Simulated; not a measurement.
Computed with an electronic-structure code on PBE0-D4/def2-TZVP structures; ΔE is electronic, products minus reactants. CCSD(T)/CBS is the MP2 limit (def2-TZVPP, def2-QZVPP) plus CCSD(T) − MP2 in def2-TZVPP, frozen cores. DFT in def2-TZVPP. def2 core potentials past Kr. For I, Sn outer-core shells are correlated without core-valence functions, which leaves a few kJ/mol of doubt a bond. One conformer a species, not always the lowest.

`[CH3][SnH2][I]` + `FB(F)O[SiH3]` → `[F][SnH2][I]` + `CB(F)O[SiH3]`  (redistribution)

`[CH3][SnH2][I]`:

```xyz
8

C     1.166   -0.025   -0.286
Sn   -0.848    0.239    0.357
I    -2.270   -1.797   -0.687
H     1.201   -0.013   -1.375
H     1.789    0.779    0.107
H     1.537   -0.984    0.076
H    -1.023    0.129    2.050
H    -1.552    1.673   -0.241
```

`FB(F)O[SiH3]`:

Z-matrix (Å, degrees):
```
Si
O 1 1.661
H 1 1.483 2 109.6
H 1 1.483 2 109.6 3 121.0
H 1 1.479 2 106.3 3 -119.5
B 2 1.339 1 133.7 3 -60.4
F 6 1.328 2 121.9 1 -0.1
F 6 1.319 2 120.5 1 179.9
```

`[F][SnH2][I]`:

Cartesian coordinates in Å:
```
F -1.796 0.292 0.431
Sn 0.030 0.168 -0.143
I 1.047 -1.928 1.135
H -0.045 -0.134 -1.812
H 0.765 1.602 0.389
```

`CB(F)O[SiH3]`:

```xyz
11

C     0.526   -1.993   -0.209
B    -0.101   -0.635    0.230
F    -1.003   -0.622    1.225
O     0.217    0.547   -0.342
Si   -0.307    2.094   -0.052
H    -0.259   -2.690   -0.519
H     1.031   -2.467    0.638
H     1.239   -1.883   -1.025
H    -1.770    2.192   -0.282
H     0.415    2.966   -1.006
H     0.012    2.492    1.341
```

(1) Is it downhill or uphill in electronic energy at CCSD(T)/CBS, and by how much? (Estimate.)

(2) What do these levels give: PBE-D4, r2SCAN-D4, BHLYP-D4, CAM-B3LYP-D4, BLYP, r2SCAN, CAM-B3LYP, LC-ωPBE, MP2/def2-SVP, CCSD(T)/def2-SVP, HF/def2-QZVPP, CCSD/CBS(def2)? (An estimate is asked.)

(3) What do rigid-rotor, harmonic-oscillator terms from PBE0-D4/def2-TZVP frequencies (298.15 K, 1 bar) make of the CCSD(T)/CBS value? (Estimate.)

Largest T1 diagnostic among the species: 0.012.

## Answers

(1) The calculation gave: Uphill: ΔE = +67.2 kJ/mol.

(2) Computed: PBE-D4 56.3, r2SCAN-D4 60.3, BHLYP-D4 68.7, CAM-B3LYP-D4 61.2, BLYP 51.5, r2SCAN 60.2, CAM-B3LYP 60.2, LC-ωPBE 58.5, MP2/def2-SVP 79.2, CCSD(T)/def2-SVP 78.4, HF/def2-QZVPP 70.7, CCSD/CBS(def2) 68.3 kJ/mol.

(3) Computed: ΔZPE = -1.2 kJ/mol, ΔH = +66.3 kJ/mol, ΔS = 1 J/(mol·K), ΔG = +65.9 kJ/mol. Modes under 50 cm⁻¹ make the entropy rough.

Leaving LDA and LC-ωPBE aside and taking each functional with its dispersion term where it has one, the values, not all of them listed here, spread over 20.2 kJ/mol, from BLYP-D4 to PBE-QIDH. LDA lies +11.0 kJ/mol from PBE without D4. From PBE to PBE0 (25 % exact exchange), in def2-TZVPP and without D4, ΔE moves by +9.2 kJ/mol. At CCSD(T), def2-SVP lies +11.2 kJ/mol from the extrapolated value and def2-TZVPP +8.5 kJ/mol.

Wall-clock times of runs on species here (5 to 11 atoms): BLYP-D4/def2-TZVPP single point (4 runs), 1.3 to 1.9 s each; PBE-D4/def2-TZVPP single point (4 runs), 1.6 to 2.4 s each; BHLYP-D4/def2-TZVPP single point (4 runs), 2 to 3 s each; r2SCAN-D4/def2-TZVPP single point (4 runs), 2.7 to 5.5 s each; PBE0-D4/def2-TZVP relaxation (4 runs), 15 to 98 s each; CCSD(T)/def2-TZVPP single point (4 runs), 59 s to 2.6 min each. They ran on 2 to 4 threads of Arm Neoverse V1 (where recorded). Some hosts were shared, so the times are rough. The program was a development build.
